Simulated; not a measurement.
Reactions of CH4FNSi, SMILES `C=N[SiH2]F`.

Gas-phase electronic energies from the program, PBE0-D4/def2-TZVP geometries. CCSD(T)/CBS adds triple-zeta CCSD(T) − MP2 to the extrapolated MP2 energy (def2 sets, frozen cores). This one scheme is used for every species. DFT in def2-TZVPP. Elements past krypton have def2 core potentials. For Se, Te outer-core shells are correlated without core-valence functions, which leaves a few kJ/mol of doubt a bond. Scalar relativity is left out up to krypton. Each species was taken in one conformer, which may not be the lowest.

```csv
reaction,PBE-D4 (kJ/mol),MP2/CBS(def2) (kJ/mol),HF/CBS(def2) (kJ/mol),PBE0-D4 (kJ/mol)
`C=N[SiH2]F` + `N[SiH3]` → `C=N[SiH2]N[SiH3]` + H–F,75,71,98,73
`C=N[SiH2]F` + `C=C[SiH](O)O` → `O[SiH](O)/C=C\[SiH2]F` + `C=N`,42,50,69,43
`C=N[SiH2]F` + `COCC=N` → `COC[SiH2]F` + `C=NC=N`,49,66,75,54
`C=N[SiH2]F` → `C=N` + `F[SiH]`,249,276,256,263
`C=N[SiH2]F` + `OC[SeH]` → `F[SiH2]OC[SeH]` + `C=N`,-49,-59,-58,-52
`C=N[SiH2]F` + CH₃NH₂ → `C=N[SiH2]NC` + H–F,83,81,108,82
`C=N[SiH2]F` + `NC[TeH]` → `NC([TeH])[SiH2]F` + `C=N`,24,36,70,31
`C=N[SiH2]F` + `BC(=N)F` → `B[SiH2]N=C` + `N=C(F)F`,199,239,229,202
`C=N[SiH2]F` → `N=C[SiH2]F`,56,67,75,59
`C=N[SiH2]F` + H₂Te → `C=N[SiH2][TeH]` + H–F,61,62,111,64
```

Q: Give the CCSD(T)/CBS values in the same order. (Best estimate.)

A: The calculation gave: 74, 47, 64, 255, -60, 84, 36, 229, 62, 71 kJ/mol.

Largest T1 diagnostic: 0.015, for `F[SiH]`.

Wall-clock times of runs on species here (2 to 14 atoms): PBE-D4/def2-TZVPP single point (23 runs), 0.2 to 5.5 s each on 2 to 4 threads, plus one NVIDIA H100 GPU for one of the runs; PBE0-D4/def2-TZVP vibrational analysis (17 runs), 1.2 s to 3.5 min each on 2 to 4 threads. They ran on various AMD EPYC, Arm Neoverse and Intel Xeon processors (where recorded). Some hosts and some GPUs were shared, and the program was a development build.
